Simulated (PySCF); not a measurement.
Compound: Ag(NCMe)Cl, C2H3AgClN (singlet state).
Structure used (PBE0-D3(BJ)/def2-SVP), in Å, numbered top down from 1:
```xyz
8
C2H3AgClN angstrom
Ag    -0.0068    0.0130   -2.8619
N     -0.0042    0.0057   -0.7778
C     -0.0005   -0.0005    0.3749
C      0.0041   -0.0080    1.8221
H      0.2663    0.9907    2.1998
H      0.7414   -0.7363    2.1893
H     -0.9918   -0.2843    2.1972
Cl    -0.0083    0.0196   -5.1435
```

The closed-shell ground state was solved at several levels (PySCF, density fitting, gas phase). Atoms past krypton carry effective core potentials; spin–orbit coupling is left out.

```tsv
level	basis functions	HOMO (eV)	LUMO (eV)	gap (eV)	dipole (D)
wB97X-D/pcSseg-1 (def2-TZVP on Ag)	130	-8.55	0.80	9.35	12.44
PBE0/pcSseg-1 (def2-TZVP on Ag)	130	-6.68	-0.94	5.74	12.16
```

Estimate the row for PBE0/def2-SVPD, a basis of 145 functions; the other rows only guide the guess.

HOMO -6.77 eV, LUMO -1.03 eV, gap 5.74 eV, dipole 12.35 D.

How far do the dipole and the HOMO energy spread over the levels?

The dipole runs from 12.16 to 12.44 D (mean 12.32 D) and the HOMO from -8.55 to -6.68 eV.

Wall time of the runs with 8 atoms in the input: PBE0/pcSseg-1 Ag:def2-TZVP NMR shielding, 7.2 s; wB97X-D/pcSseg-1 Ag:def2-TZVP NMR shielding, 9 s; TDDFT PBE0/def2-SVPD, 11 s. They ran on one thread (processor not recorded). Each time covers all that its run computed.
